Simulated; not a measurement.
Values are calculated unless marked as measured or tabulated.
All-electron atom: Og I in [Rn] 5f14 6d9 7s2 7p6 6f1 (a chosen configuration; the ground configuration is not known). Code: a radial shooting solver on a logarithmic mesh with Libxc functionals. Model: non-relativistic Kohn-Sham, LDA (Slater exchange, Perdew-Wang correlation), spin-polarised, spherical densities, point nucleus; open shells are filled with parallel spins first (spin-orbit coupling, left out, can overturn this in heavy ions); relativity is left out, which matters for an element this heavy.

Normalised radial functions P(r) = r R(r), r in bohr:

| r | 7s up | 7s down |
|---|---|---|
| 0.0024 | 0.0489 | 0.0485 |
| 0.00427 | 0.0675 | 0.0670 |
| 0.007595 | 0.0714 | 0.0708 |
| 0.01351 | 0.0275 | 0.0273 |
| 0.02404 | -0.0751 | -0.0745 |
| 0.04276 | -0.1009 | -0.1002 |
| 0.07606 | 0.1115 | 0.1107 |
| 0.1353 | 0.0299 | 0.0297 |
| 0.2388 | -0.1795 | -0.1781 |
| 0.4248 | 0.2973 | 0.2951 |
| 0.7556 | -0.3962 | -0.3932 |
| 1.344 | 0.2832 | 0.2807 |
| 2.391 | 0.7462 | 0.7466 |
| 4.254 | 0.1655 | 0.1687 |
| 7.567 | 0.0044 | 0.0046 |
| 13.46 | 0.0000 | 0.0000 |
| 23.95 | 0.0000 | 0.0000 |
| 42.6 | 0.0000 | 0.0000 |
| 75.78 | 0.0000 | 0.0000 |

7s up: eigenvalue -19.702 eV, 6 radial nodes at r = 0.0161, 0.0589, 0.141, 0.290, 0.571, 1.18 bohr, <r> = 2.27 bohr, 90 % of the charge inside 3.23 bohr. 7s down: eigenvalue -19.354 eV, 6 radial nodes at r = 0.0161, 0.0589, 0.141, 0.290, 0.571, 1.18 bohr, <r> = 2.28 bohr, 90 % of the charge inside 3.24 bohr.

Empty levels of this run are not shown, since the potential may be unsettled where no density lies.

Cost: the calculation behind this took 3.8 s (wall time) on one thread (processor not recorded).
